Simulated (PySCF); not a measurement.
Computed with TPSSh-D3(BJ)/def2-TZVP // BP86-D3(BJ)/def2-SVP (PySCF 2.14.0). Isolated molecules, 0 K electronic values unless said otherwise. One relaxed conformer stands for a flexible species; it need not be the lowest. 

Reference species: [Mo(NH2)2(CH3)4] (neutral, multiplicity 1).

The charge on the central atom (Mulliken) is 1.18 e. The coordination number is 6 and the HOMO comes out as -6.05 eV.

Changed species: [Mo(NH2)4(CH3)2] (2 of 6 NH2 replaced by CH3; the reference has 4 of 6 NH2 replaced by CH3).

Task: Give the shifts of the charge on the central atom (Mulliken), coordination number and HOMO.

Result: the charge on the central atom (Mulliken) rises by 0.21 e, to 1.39 e; the coordination number hardly moves; the HOMO rises by 0.45 eV, to -5.60 eV.
